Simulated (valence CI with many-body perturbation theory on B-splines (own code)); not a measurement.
# Basis-set convergence for Pa26+

Computed by configuration interaction combined with many-body perturbation theory (CI+MBPT): five valence electrons over a frozen Dirac-Fock core [Kr] 4d10 4f14, a basis of 9 s, 9 p, 8 d, 6 f, 3 g, 1 h functions for each j, with the one-electron correlation potential Σ1 (screened to all orders), the two-electron term Σ2, the three-electron term Σ3, Breit, model QED; selected single and double excitations, second order for the rest, scaled by the run's own slope (own B-spline code, finite nucleus).

No measured spectrum was set against this ion. As an estimate, large intervals hold to a few tenths of a per cent, small ones and those within an open d or f shell to about a per cent. The list stops below the first excitations out of the core.

The reference run has the lowest level (5s^2 5p1/2^2 5p3/2) J=3/2 and an ionisation energy of 770.688 eV. Its largest variational space holds 19998 state functions.

Levels are named by their leading jj configuration (3d3/2^4 stands for four electrons in 3d with j = 3/2), which in mixed levels can hold well under half, so a name can repeat and another be missing.

Changed runs:
A. basis 6 s, 6 p, 5 d, 3 f, 1 g
B. basis 5 s, 5 p, 4 d, 2 f

Excitation energies of the reference run in cm⁻¹, and shifts in cm⁻¹:

| Level | Reference | A | B |
| --- | --- | --- | --- |
| (5s^2 5p1/2 5p3/2^2) J=3/2 | 478985 | -159 | -442 |
| (5s^2 5p1/2 5p3/2^2) J=5/2 | 504920 | -44 | +8.8 |
| (5s^2 5p1/2 5p3/2^2) J=1/2 | 537962 | +25 | +245 |
| (5s^2 5p1/2^2 5d3/2) J=3/2 | 809721 | +59 | +491 |
| (5s^2 5p1/2^2 5d5/2) J=5/2 | 921316 | +8.0 | +354 |
| (5s 5p1/2^2 5p3/2^2) J=5/2 | 1008100 | -78 | +82 |
| (5s^2 5p3/2^3) J=3/2 | 1022150 | -107 | -102 |
| (5s 5p1/2^2 5p3/2^2) J=1/2 | 1068910 | -27 | +196 |
| (5s 5p1/2^2 5p3/2^2) J=3/2 | 1076820 | -26 | +164 |
| Ionisation energy (eV) | 770.688 | -0.050 | -0.154 |

Timing: 3 timed runs behind this took 43 to 68 s of wall time each, on one thread of Intel Xeon 6975P-C (Granite Rapids). The hosts were shared with other jobs, which can slow a run.
